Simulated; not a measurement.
Reactions of C₂H₅FGeSi, SMILES `F[C]1=[CH][GeH]1[SiH3]`.

Program: an electronic-structure code. Geometries: PBE0-D4/def2-TZVP. ΔE: electronic, gas phase. CCSD(T)/CBS adds triple-zeta CCSD(T) − MP2 to the extrapolated MP2 energy (def2 sets, frozen cores). This one scheme is used for every species. Double bonds are as drawn, so ΔE can hold a change between cis and trans. Functionals use def2-TZVPP. def2 core potentials past Kr. For Ga, Ge, Sn outer-core shells are correlated without core-valence functions, which leaves a few kJ/mol of doubt a bond. Scalar relativity is left out up to krypton. One conformer a species, not always the lowest.

```
                                                                                             reaction  ωB97M-V (kcal/mol)
      `F[C]1=[CH][GeH]1[SiH3]` + `[F][SnH]([F])[F]` → `[F][Sn]([F])([F])[SiH3]` + `F[C]1=[CH][GeH2]1`                -6.1
`F[C]1=[CH][GeH]1[SiH3]` + `[CH3][Ga]([CH3])[OH]` → `[CH3][Ga]([CH3])[O][SiH3]` + `F[C]1=[CH][GeH2]1`               -19.9
          `F[C]1=[CH][GeH]1[SiH3]` + `C[CH2][AlH][OH]` → `C[CH2][AlH][O][SiH3]` + `F[C]1=[CH][GeH2]1`               -21.1
                                  `F[C]1=[CH][GeH]1[SiH3]` + CH₃OH → `CO[SiH3]` + `F[C]1=[CH][GeH2]1`               -15.8
                         `F[C]1=[CH][GeH]1[SiH3]` + `C/N=C\N` → `C/N=C/N[SiH3]` + `F[C]1=[CH][GeH2]1`               -10.1
          `F[C]1=[CH][GeH]1[SiH3]` + `[SiH3][GaH][SH]` → `[SiH3][S][GaH][SiH3]` + `F[C]1=[CH][GeH2]1`                -8.8
```

(1) Give the CCSD(T)/CBS values in the same order. (Estimate.)

Largest T1 diagnostic: 0.015, for `[F][SnH]([F])[F]`.

## Answers

(1) The program gave: -6.0, -19.1, -20.4, -14.8, -9.2, -8.6 kcal/mol.

Wall-clock times of runs on species here (5 to 14 atoms): PBE0-D4/def2-TZVPP single point (14 runs), 1.2 to 4.6 s each on 2 to 4 threads, plus one NVIDIA H100 GPU for one of the runs; PBE0-D4/def2-TZVP vibrational analysis (12 runs), 29 s to 3.3 min each on 2 to 4 threads, plus one NVIDIA H100 GPU for one of the runs. They ran on various AMD EPYC, Arm Neoverse and Intel Xeon processors (where recorded). Some hosts and some GPUs were shared with other jobs. The program was a development build.
